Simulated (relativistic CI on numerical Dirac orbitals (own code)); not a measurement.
Calculated at this level of theory: Dirac-Coulomb-Breit CI, separate exchange-only KLI orbitals for each configuration, a model potential for QED, valence Slater integrals scaled by 0.85, P86 correlation estimate, and configurations built on the next ion tied to the tabulated ionisation energy (semi-empirical) (own radial code, finite nucleus).

CI space (outside the closed core [Xe] 4f14 5d10): 6s2.6p4, 6s2.6p3.6d, 6s2.6p3.7s, 6s2.6p3.7p, 6s2.6p3.7d, 6s2.6p3.8s, 6s2.6p3.6f, 6s2.6p3.7f, 6s.6p5, 6s2.6p2.6d2, 6p6, 6s2.6p2.5f2, 6s.6p4.6d, 6s2.6p3.5f, 6s2.6p3.8p, 6s2.6p2.6f2, 6s2.6p3.5g, 6s2.6p3.8d, 6s.6p4.6f, 6s2.6p3.8f, 6s2.6p2.5f.6d, 6p4.6d2, 6s2.6p2.6d.6f, 6s2.6p2.7s2. Levels of other configurations are missing.

Configurations that consist of the next ion and one excited electron were tied to the tabulated ionisation energy; Rydberg ones are usually within 1,000 to 3,000 cm⁻¹ and the lowest ones within about 6,000 (9,000 in d shells), while levels on excited terms of the next ion carry the error of that term, and the other configurations can be misplaced by 10,000 cm⁻¹ or more. Rates follow the energies as ν³ (E1, M1) or ν⁵ (E2), so rates, branching and lifetimes can be off by large factors. The fine structure of a lone outer electron comes out too small, for d and f at times inverted, and misplaced configurations move strength between like terms.

Outline of the computed level scheme of Rn III. Lowest level of each configuration: 6s2.6p4 3P_2 at 0.0000 eV; 6s2.6p3.6d 3D°_2 at 13.7338 eV; 6s2.6p3.7s 5S°_2 at 13.8045 eV; 6s.6p5 3P°_2 at 16.5594 eV; 6s2.6p3.7p 5P_1 at 16.8857 eV; 6s2.6p3.5f 3F_3 at 19.2462 eV.

Some strong electric-dipole decays among the lowest 45 levels: 6s2.6p3.6d 3D°_3 → 6s2.6p4 3P_2 (1.3e+10 s⁻¹); 6s2.6p3.6d 3S°_1 → 6s2.6p4 3P_2 (7.0e+09 s⁻¹); 6s2.6p3.6d 3D°_3 → 6s2.6p4 3P_2 (5.6e+09 s⁻¹); 6s2.6p3.6d 3D°_1 → 6s2.6p4 1S_0 (4.0e+09 s⁻¹); 6s2.6p3.6d 3S°_1 → 6s2.6p4 3P_1 (3.0e+09 s⁻¹); 6s2.6p3.7s 1D°_2 → 6s2.6p4 1D_2 (2.8e+09 s⁻¹); 6s2.6p3.7s 1D°_2 → 6s2.6p4 3P_2 (2.5e+09 s⁻¹); 6s2.6p3.6d 3S°_1 → 6s2.6p4 1D_2 (2.0e+09 s⁻¹).

Rates of lines that live on the mixing of spin multiplicities can be off by large factors.

LS names give the leading component of a level, which can be under half, so a name can repeat, a term be missing and a line seem to break the LS rules.

The calculation behind this took 7 s (wall time) on one thread (processor not recorded).
